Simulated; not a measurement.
Neutral livermorium, configuration [Rn] 5f14 6d10 7s2 7p4 (a chosen configuration; the ground configuration is not known).

Calculated with a radial shooting solver on a logarithmic mesh with Libxc functionals: Dirac Kohn-Sham, PBE, spin-unpolarised, spherical densities, point nucleus; open shells fill j = l - 1/2 first.

Energy parts (eV):
| part | energy |
|---|---|
| total | -1429022.34 |
| kinetic | 2220516.49 |
| electron-nucleus | -4128717.39 |
| Hartree | 499935.25 |
| exchange-correlation | -20756.68 |

Orbitals (lengths in bohr, moments of r in powers of bohr; <r^-3> diverges for s and p1/2; r(90%) holds 90 % of the orbital's charge):
orbital,occ.,eigenvalue (eV),<r^4>,<r>,r(90%),<r^-3>,small-component weight
1s1/2,2,-213582.9,4.739e-08,0.009004,0.0174,-,2.31e-01
2s1/2,2,-44241.05,5.529e-06,0.03703,0.0604,-,5.75e-02
2p1/2,2,-42836.60,2.864e-06,0.02852,0.0507,-,5.76e-02
2p3/2,4,-29386.08,9.991e-06,0.04282,0.0699,85050,4.19e-02
3s1/2,2,-11945.38,0.0002034,0.09917,0.148,-,2.02e-02
3p1/2,2,-11338.61,0.0001647,0.09170,0.141,-,2.01e-02
3p3/2,4,-8060.515,0.0004042,0.1172,0.176,23540,1.54e-02
3d3/2,4,-7251.424,0.0002410,0.09967,0.155,4275,1.53e-02
3d5/2,6,-6725.536,0.0002991,0.1064,0.164,2749,1.44e-02
4s1/2,2,-3479.327,0.003822,0.2132,0.306,-,7.92e-03
4p1/2,2,-3195.311,0.003695,0.2092,0.305,-,7.79e-03
4p3/2,4,-2249.838,0.007937,0.2553,0.368,7022,5.99e-03
4d3/2,4,-1852.948,0.007411,0.2463,0.364,1256,5.75e-03
4d5/2,6,-1708.635,0.008823,0.2580,0.380,776.3,5.40e-03
4f5/2,6,-1189.321,0.007007,0.2369,0.360,213.6,5.04e-03
4f7/2,8,-1146.368,0.007595,0.2424,0.367,191.9,4.90e-03
5s1/2,2,-940.9964,0.05399,0.4197,0.591,-,3.06e-03
5p1/2,2,-815.1322,0.05887,0.4264,0.605,-,2.93e-03
5p3/2,4,-537.4043,0.1240,0.5148,0.728,2058,2.19e-03
5d3/2,4,-367.3325,0.1583,0.5399,0.776,337.0,1.95e-03
5d5/2,6,-329.6076,0.1894,0.5649,0.812,203.8,1.81e-03
5f5/2,6,-126.5942,0.3499,0.6350,0.948,43.69,1.38e-03
5f7/2,8,-118.0845,0.3846,0.6499,0.970,38.62,1.33e-03
6s1/2,2,-190.3743,0.8502,0.8385,1.18,-,9.74e-04
6p1/2,2,-143.4618,1.101,0.8890,1.26,-,8.67e-04
6p3/2,4,-80.0413,2.709,1.109,1.57,440.9,5.72e-04
6d3/2,4,-27.7977,7.122,1.366,2.00,51.17,3.75e-04
6d5/2,6,-22.2791,9.566,1.461,2.15,29.06,3.28e-04
7s1/2,2,-20.5824,27.94,1.963,2.82,-,1.85e-04
7p1/2,2,-9.7636,65.83,2.365,3.50,-,1.23e-04
7p3/2,2,-3.5569,342.3,3.469,5.29,33.29,5.25e-05

The highest occupied level is 7p3/2 at -3.557 eV. Summed over all electrons, <r^2> = 95.92 bohr^2, which gives a Langevin (diamagnetic) susceptibility term of -76 x 10^-6 cm^3/mol. The density falls to 0.001 e/bohr^3 at r = 4.85 bohr.

Cost: the run behind this took 0.27 s on one thread (processor not recorded).
